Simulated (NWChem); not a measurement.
GaNH$_{3}$Cl$_{3}$; SMILES of its parts N.[Cl][Ga]([Cl])[Cl]

```xyz
8

Ga     0.0000     0.0000    -0.0417
Cl     0.1686    -2.1222     0.3455
Cl    -1.9222     0.9150     0.3455
Cl     1.7535     1.2071     0.3455
N      0.0000     0.0000    -2.1117
H      0.7901     0.5440    -2.4637
H     -0.8662     0.4123    -2.4637
H      0.0761    -0.9563    -2.4637
```
Atoms are numbered in this order, from 1.

Results from NWChem. Pople sets run with spherical d functions. Coordinates come from a PBE0/def2-SVP optimisation. Static field.

Question: Taking PBE/aug-cc-pVDZ as the yardstick, which of these has the fewest basis functions while keeping “isotropic polarisability (bohr³)” within 10 % of it: PBE/def2-SVPD; PBE/def2-SVP; PBE/6-31G*?

Answer: PBE/def2-SVPD.
| level | basis functions | isotropic polarisability (bohr³) | relative time (rough) |
|---|---|---|---|
| PBE/6-31G* | 106 | 63.5 | 2 |
| PBE/def2-SVP | 115 | 59.5 | 1 |
| PBE/def2-SVPD | 163 | 84.1 | 3 |
| PBE/aug-cc-pVDZ | 167 | 83.8 | 20 |

The yardstick is one finite set, not the basis-set limit.
